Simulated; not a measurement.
The numbers below are computed, except where a source is named.
Species: Tc+. Configuration: [Kr] 4d5 5p1 (not the ground configuration).

Code: a radial shooting solver on a logarithmic mesh with Libxc functionals. Model: non-relativistic Kohn-Sham, PBE, spin-polarised, spherical densities, point nucleus; open shells are filled with parallel spins first (spin-orbit coupling, left out, can overturn this in heavy ions); relativity is left out, which matters for an element this heavy.

Energy parts (eV):
| part | energy |
|---|---|
| total | -114451.138 |
| kinetic | 114399.597 |
| electron-nucleus | -272036.036 |
| Hartree | 46607.322 |
| exchange-correlation | -3422.021 |

Orbitals (lengths in bohr, moments of r in powers of bohr; <r^-3> diverges for s and p1/2):
| orbital | occ. | eigenvalue (eV) | <1/r> | <r> | <r^-3> | <r^2> |
|---|---|---|---|---|---|---|
| 1s up | 1 | -20327.38 | 42.48 | 0.03545 | - | 0.001681 |
| 1s down | 1 | -20327.38 | 42.48 | 0.03545 | - | 0.001681 |
| 2s up | 1 | -2856.618 | 9.594 | 0.1547 | - | 0.02813 |
| 2s down | 1 | -2855.937 | 9.595 | 0.1547 | - | 0.02813 |
| 2p up | 3 | -2637.993 | 9.589 | 0.1325 | 2488 | 0.02139 |
| 2p down | 3 | -2637.492 | 9.590 | 0.1325 | 2488 | 0.02139 |
| 3s up | 1 | -502.6747 | 3.345 | 0.4274 | - | 0.2090 |
| 3s down | 1 | -502.3426 | 3.345 | 0.4274 | - | 0.2089 |
| 3p up | 3 | -417.8247 | 3.255 | 0.4216 | 415.2 | 0.2066 |
| 3p down | 3 | -417.4340 | 3.255 | 0.4215 | 414.9 | 0.2064 |
| 3d up | 5 | -262.1237 | 3.082 | 0.3985 | 62.20 | 0.1904 |
| 3d down | 5 | -261.5101 | 3.082 | 0.3983 | 62.17 | 0.1901 |
| 4s up | 1 | -79.0840 | 1.245 | 1.089 | - | 1.343 |
| 4s down | 1 | -75.6279 | 1.256 | 1.082 | - | 1.327 |
| 4p up | 3 | -54.4023 | 1.131 | 1.186 | 61.33 | 1.610 |
| 4p down | 3 | -50.7449 | 1.141 | 1.179 | 62.82 | 1.593 |
| 4d up | 5 | -16.8029 | 0.8212 | 1.622 | 5.113 | 3.154 |
| 4d down | 0 | -12.9864 | 0.8169 | 1.643 | 5.119 | 3.262 |
| 5p up | 1 | -7.8903 | 0.3410 | 3.726 | 5.427 | 15.78 |

The highest occupied level is 5p up at -7.890 eV. The configuration is held as typed, so some empty levels lie below it. Virial ratio -V/T = 2.00045. The spin density at the nucleus is -2.130 e/bohr^3 (1s -0.042, 2s -0.617, 3s 0.243, 4s -1.714). Spin moment in Bohr magnetons: 6. The density falls to 0.001 e/bohr^3 at r = 4.44 bohr. The electron density at the nucleus is 5.552e+04 e/bohr^3.

The run behind this took 0.17 s of wall time on one thread (processor not recorded).
